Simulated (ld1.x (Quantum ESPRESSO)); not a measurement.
Po (Z = 84): ultrasoft pseudisation with PBE, scalar-relativistic reference atom.

The input file (ld1.x (Quantum ESPRESSO) 7.5):

```
&input
   title='Po', zed=84., rel=1, dft='PBE', iswitch=3,
   config='[Xe] 4f14 5d10 6s2 6p4',
   nld=3, rlderiv=1.75, eminld=-15.0, emaxld=5.0, deld=0.04
 /
 &inputp
   pseudotype=3, tm=.true., lloc=-1, rcloc=1.50,
   nlcc=.false.,
   which_augfun='PSQ', rmatch_augfun=1.15,
   file_pseudopw='Po.UPF', file_wfcaegen='ae.wfc', file_wfcncgen='nc.wfc', file_beta='beta', file_chi='chi', file_wfcusgen='us.wfc'
 /
6
5S  1  0   2.00   0.00  1.35  1.50  0.0
6S  2  0   2.00   0.00  1.35  1.50  0.0
5P  2  1   6.00   0.00  1.35  1.60  0.0
6P  3  1   4.00   0.00  1.35  1.60  0.0
5D  3  2  10.00   0.00  1.25  1.60  0.0
5D  3  2   0.00  -0.85  1.25  1.60  0.0
 &test
   configts(1)='5s2 5p6 5d10 6s2 6p4'
 /
```

Command:

```bash
ld1.x < Po.in > Po.out
```

Resulting log (shortened: banner, matrices, multipoles, cross overlaps and the repeated all-electron block are left out):

```
[... start of the log left out ...]
     s(3P/3P) =  1.000000  <r> =   0.1711  <r2> =    0.0340  r(max) =   0.1563
     s(4S/4S) =  1.000000  <r> =   0.3700  <r2> =    0.1544  r(max) =   0.3479
     s(4P/4P) =  1.000000  <r> =   0.3954  <r2> =    0.1775  r(max) =   0.3703
     s(3D/3D) =  1.000000  <r> =   0.1551  <r2> =    0.0281  r(max) =   0.1280
     s(5S/5S) =  1.000000  <r> =   0.8092  <r2> =    0.7329  r(max) =   0.7552
     s(5P/5P) =  1.000000  <r> =   0.9208  <r2> =    0.9546  r(max) =   0.8346
     s(4D/4D) =  1.000000  <r> =   0.4143  <r2> =    0.1979  r(max) =   0.3750
     s(4F/4F) =  1.000000  <r> =   0.4290  <r2> =    0.2190  r(max) =   0.3351
     s(5D/5D) =  1.000000  <r> =   1.1747  <r2> =    1.5909  r(max) =   0.9942
     s(6S/6S) =  1.000000  <r> =   2.0552  <r2> =    4.7726  r(max) =   1.7890
     s(6P/6P) =  1.000000  <r> =   2.8232  <r2> =    9.2081  r(max) =   2.2972

     ------------------------ End of All-electron run ------------------------

     --------------------- Generating US pseudopotential ---------------------

      Generating local potential from pseudized AE potential:
      Matching radius rcloc =   1.5000

      Local pseudo, rcloc= 1.483 Estimated cut-off energy=    11.47 Ry
      Wfc-us  5S rcutus= 1.483  Estimated cut-off energy=    26.47 Ry
      Wfc-us  6S rcutus= 1.483  Estimated cut-off energy=    53.81 Ry
      Wfc-us  5P rcutus= 1.599  Estimated cut-off energy=    34.60 Ry
      Wfc-us  6P rcutus= 1.599  Estimated cut-off energy=    64.44 Ry
      Wfc-us  5D rcutus= 1.599  Estimated cut-off energy=    46.63 Ry
      Wfc-us  5D rcutus= 1.599  Estimated cut-off energy=    61.24 Ry

     Q pseudized with Bessel functions
     Expected ecutrho=     305.1866 due to l1=  2   l2=  2

 %%%%%%%%%%%%%%%%%%%%%%%%%%%%%%%%%%%%%%%%%%%%%%%%%%%%%%%%%%%%%%%%%%%%%%%%%%%%%%
     Error in routine chargeps (1):
     negative rho
 %%%%%%%%%%%%%%%%%%%%%%%%%%%%%%%%%%%%%%%%%%%%%%%%%%%%%%%%%%%%%%%%%%%%%%%%%%%%%%

     stopping ...
```

The run stopped because the spherical valence density built from the smooth waves and the augmentation charge turned negative at some radius.

The run took about 0.13 s on one core of a shared server CPU.
